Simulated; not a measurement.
Reactions of C8H18O (`CC(C)COC(C)(C)C`).

Calculated with an electronic-structure code (gas phase, PBE0-D4/def2-TZVP geometries, no zero-point term in ΔE). CCSD(T)/CBS adds triple-zeta CCSD(T) − MP2 to the extrapolated MP2 energy (def2 sets, frozen cores). This one scheme is used for every species. Functionals use def2-TZVPP. Each species was taken in one conformer, which may not be the lowest.

| reaction | PBE-D4 (kJ/mol) | ωB97X-V (kJ/mol) | CCSD(T)/CBS(def2) (kJ/mol) |
| --- | --- | --- | --- |
| `CC(C)COC(C)(C)C` + `O[SiH]` → `CC(C)O[SiH]` + `COC(C)(C)C` | 34 | 38 | 43 |
| `CC(C)COC(C)(C)C` + `C=CN[SiH3]` → `C=CN([SiH3])C(C)(C)C` + `CC(C)CO` | 17 | 22 | 15 |
| `CC(C)COC(C)(C)C` + NH₃ → `CC(C)CN` + `CC(C)(C)O` | -2 | 1 | 0 |
| `CC(C)COC(C)(C)C` + `[OH][Al]([F])[Cl]` → `CC(C)[O][Al]([F])[Cl]` + `COC(C)(C)C` | 43 | 44 | 52 |

Largest T1 diagnostic: 0.016, for `O[SiH]`.

Wall-clock times of runs on species here: PBE0-D4/def2-TZVP vibrational analysis (6 runs), 6 s to 4.1 min each. They ran on 2 to 4 threads of various AMD EPYC and Arm Neoverse processors (where recorded), plus one NVIDIA H100 GPU for one of the runs. Some shared hosts and GPUs; development build.
